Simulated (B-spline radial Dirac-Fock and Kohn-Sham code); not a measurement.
Model: Dirac-Fock orbitals of the configuration average with a finite nucleus. Program: a radial B-spline solver.

Question: This computed X-ray form factor belongs to an atom or ion in its tabulated ground configuration. Which?

| sin θ/λ (Å⁻¹) | f₀ |
| --- | --- |
| 0.15 | 28.798 |
| 0.27 | 28.353 |
| 0.33 | 28.043 |
| 0.4 | 27.613 |
| 0.7 | 25.094 |
| 1.02 | 21.692 |
| 1.24 | 19.251 |
| 1.81 | 13.563 |
| 2.64 | 8.234 |

Answer: Ho³⁸⁺, with 29 electrons in [Ar] 3d10 4s1. f₀ tends to the number of electrons as s goes to zero, which the first rows give only roughly, and the rate of fall reflects the nuclear charge, 67.

Question: This computed X-ray form factor belongs to an atom or ion in its tabulated ground configuration. Which?

```
sin θ/λ (Å⁻¹)      f₀
         0.12  52.579
         0.26  51.067
         0.55  45.131
         0.66  42.241
         1.72  19.332
         2.09  16.123
         2.52  13.808
         3.69   9.054
         5.41   5.352
```

Answer: Ra³⁵⁺, with 53 electrons in [Kr] 4d10 4f7. f₀ tends to the number of electrons as s goes to zero, which the first rows give only roughly, and the rate of fall reflects the nuclear charge, 88.

Question: This computed X-ray form factor belongs to an atom or ion in its tabulated ground configuration. Which?

| sin θ/λ (Å⁻¹) | f₀ |
| --- | --- |
| 0.08 | 49.871 |
| 0.38 | 47.203 |
| 0.46 | 45.983 |
| 0.69 | 41.633 |
| 1.27 | 29.069 |
| 1.55 | 24.089 |
| 1.9 | 19.582 |
| 2.85 | 13.655 |
| 5.21 | 6.412 |

Answer: Am⁴⁵⁺, with 50 electrons in [Kr] 4d10 4f4. f₀ tends to the number of electrons as s goes to zero, which the first rows give only roughly, and the rate of fall reflects the nuclear charge, 95.
